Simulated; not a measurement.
The dubnium ion Db4+, configuration [Rn] 5f14 6d0.75 7s0.25 (fractional occupations, a model configuration). All-electron calculation, scalar-relativistic Kohn-Sham, PW91, spin-polarised, spherical densities, finite nucleus; open shells are filled with parallel spins first (spin-orbit coupling, left out, can overturn this in heavy ions); Fermi nuclear charge, rms radius 5.96 fm (estimated from 0.836 A^(1/3) + 0.57 fm). Program: a radial shooting solver on a logarithmic mesh with Libxc functionals.

Radial electron density D(r) = 4 pi r^2 rho(r):

| r (bohr) | D(r) (e/bohr) | spin D(r) |
|---|---|---|
| 0.001206 | 56.13 | 0.000601 |
| 0.001404 | 65.51 | 0.000690 |
| 0.001635 | 75.89 | 0.000782 |
| 0.001903 | 87.17 | 0.000875 |
| 0.002233 | 99.78 | 0.000967 |
| 0.0026 | 112.1 | 0.00104 |
| 0.003027 | 124.4 | 0.00109 |
| 0.003523 | 135.9 | 0.00111 |
| 0.004135 | 146.4 | 0.00107 |
| 0.004814 | 154.1 | 0.000979 |
| 0.005604 | 158.7 | 0.000815 |
| 0.006524 | 159.9 | 0.000582 |
| 0.007656 | 157.2 | 0.000274 |
| 0.008912 | 151.7 | -0.0000444 |
| 0.01038 | 144.8 | -0.000332 |
| 0.01208 | 138.8 | -0.000508 |
| 0.01417 | 136.8 | -0.000470 |
| 0.0165 | 141.6 | -0.000122 |
| 0.01921 | 154.1 | 0.000603 |
| 0.02236 | 173.0 | 0.00174 |
| 0.02624 | 195.0 | 0.00338 |
| 0.03055 | 210.7 | 0.00539 |
| 0.03557 | 215.1 | 0.00797 |
| 0.04141 | 205.9 | 0.0114 |
| 0.04859 | 187.3 | 0.0162 |
| 0.05657 | 172.7 | 0.0214 |
| 0.06585 | 172.3 | 0.0257 |
| 0.07666 | 187.8 | 0.0259 |
| 0.08997 | 207.7 | 0.0188 |
| 0.1047 | 210.9 | 0.00589 |
| 0.1219 | 190.3 | -0.00587 |
| 0.1419 | 158.8 | -0.00598 |
| 0.1666 | 140.4 | 0.0112 |
| 0.1939 | 147.3 | 0.0329 |
| 0.2258 | 160.8 | 0.0401 |
| 0.2628 | 154.7 | 0.0251 |
| 0.3084 | 121.0 | 0.00563 |
| 0.359 | 83.97 | 0.0128 |
| 0.418 | 63.57 | 0.0478 |
| 0.4866 | 60.78 | 0.0786 |
| 0.571 | 61.44 | 0.0697 |
| 0.6648 | 55.25 | 0.0274 |
| 0.7739 | 43.95 | -0.00367 |
| 0.9009 | 32.89 | 0.0228 |
| 1.057 | 23.91 | 0.134 |
| 1.231 | 17.17 | 0.301 |
| 1.433 | 11.40 | 0.476 |
| 1.668 | 6.724 | 0.594 |
| 1.958 | 3.336 | 0.602 |
| 2.279 | 1.516 | 0.496 |
| 2.653 | 0.6326 | 0.332 |
| 3.088 | 0.2469 | 0.180 |
| 3.624 | 0.08232 | 0.0730 |
| 4.219 | 0.02428 | 0.0233 |
| 4.912 | 0.005161 | 0.00510 |
| 5.718 | 0.0007199 | 0.000717 |

D(r) has 5 maxima, at r = 0.00632, 0.0347, 0.0990, 0.237, 0.544 bohr, and minima at 0.0138, 0.0613, 0.171, 0.468 bohr, inside which lie 1.80, 10.63, 30.26, 63.19 electrons.

Run time: the run behind this took 0.39 s of wall time on one thread (processor not recorded).
